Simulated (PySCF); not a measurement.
C4H12NSi2 (doublet state).
Atom-mapped SMILES: `[SiH3:1][SiH2:2][NH:3][CH:4][CH:5]1[CH2:6][CH2:7]1` (hydrogens: H8, H9, H10 on Si1; H11, H12 on Si2; H13 on N3; H14 on C4; H15 on C5; H16, H17 on C6; H18, H19 on C7)

Geometry (GFN2-xTB, Å), atoms numbered from 1 in this order:
```
atom  x, y, z in Å
Si1    3.7758   -0.7741   -0.3646
Si2    2.1474    0.7629    0.1474
N3     0.6384   -0.0758    0.0094
C4    -0.6070    0.4526    0.2276
C5    -1.8157   -0.3283    0.0904
C6    -3.0074   -0.0909    1.0006
C7    -3.0927    0.2993   -0.4391
H8     3.7972   -1.9464    0.5181
H9     5.0948   -0.1494   -0.2587
H10    3.6824   -1.3186   -1.7247
H11    2.2227    1.3443    1.5040
H12    2.1000    1.9468   -0.7360
H13    0.6133   -1.0506   -0.2502
H14   -0.6436    1.4891    0.5035
H15   -1.6401   -1.3599   -0.1984
H16   -3.5698   -0.9489    1.3356
H17   -2.9251    0.6951    1.7352
H18   -3.0661    1.3505   -0.6808
H19   -3.7144   -0.2887   -1.0970
```

The hyperfine couplings belong to this conformer and change with its torsions.

Computed with PySCF 2.14.0, UKS B3LYP, pcH-1 on C H N Si, non-relativistic, mean-field spin-orbit, GIAO. The structure is a single GFN2-xTB conformer in the gas phase; no vibrational or solvent corrections. A GFN2-xTB geometry isn't a minimum of the functional, and hyperfine couplings can be far from their values at a DFT geometry. The SCF solution wasn't tested for stability.

(1) Give the principal g shifts and their parts.

(2) What are the electron Larmor frequencies g μB B/h along the three axes at 340 mT?

(3) What effective moment and Curie constant follow for a powder?

(4) In a frozen sample, at which fields do the three g values resonate at 9.5, 34, 94 and 263 GHz (hyperfine left aside), and which band first spreads them over more than twice a line width of 1.0 mT?

Answers

(1) 
| Δg (ppm) | 1 | 2 | 3 |
| --- | --- | --- | --- |
| relativistic mass correction | -168 | -168 | -168 |
| gauge correction | 13 | 33 | 45 |
| orbital Zeeman/spin–orbit | -65 | 654 | 1132 |
| total | -220 | 519 | 1010 |

So g = 2.00210, 2.00284, 2.00333 and g_iso = 2.00276; the tensor is rhombic: the two nearest values differ by 40 % of g3 − g1. Axes: g3 points within 14° of the C4–C5 bond.

(2) 9.5274, 9.5310, 9.5333 GHz for g1, g2 and g3, a range of 5.9 MHz.

(3) With the mean of g² = 4.0110 and S(S+1) = 0.75: μ_eff = √(⟨g²⟩S(S+1)) = 1.734 μB and χT = 0.12505·⟨g²⟩·S(S+1) = 0.376 cm³ K/mol (cgs; spin-Hamiltonian part alone).

(4) 
```json
{"band": "X", "GHz": "9.5", "B(g3) mT": "338.81", "B(g2) mT": "338.90", "B(g1) mT": "339.02", "spread mT": "0.21"}
{"band": "Q", "GHz": "34.0", "B(g3) mT": "1212.59", "B(g2) mT": "1212.89", "B(g1) mT": "1213.34", "spread mT": "0.74"}
{"band": "W", "GHz": "94.0", "B(g3) mT": "3352.46", "B(g2) mT": "3353.28", "B(g1) mT": "3354.52", "spread mT": "2.06"}
{"band": "J", "GHz": "263.0", "B(g3) mT": "9379.76", "B(g2) mT": "9382.06", "B(g1) mT": "9385.53", "spread mT": "5.76"}
```

The spread grows in proportion to the frequency. W band is the first where it exceeds 2.0 mT.

Largest spin populations (Mulliken): C4 (+0.83), N3 (+0.11), C5 (-0.10) and C7 (+0.06). C4 is the only atom above +0.15. The positive populations add up to 1.15 and the negative ones to -0.15, together 2S = 1. The angles at C4 add up to 360.0°, so it is planar; its axial dipolar tensor and the negative coupling of its proton fit spin in a p orbital normal to that plane.

The HOMO–LUMO gaps are 3.04 eV among the α and 6.90 eV among the β orbitals.

Time and hardware: the PySCF run behind this (19 atoms in its input) took 2.2 min of wall time on one thread of Arm Neoverse V1, with a peak memory of 1.1 GiB. The host was shared, so the time is rough.
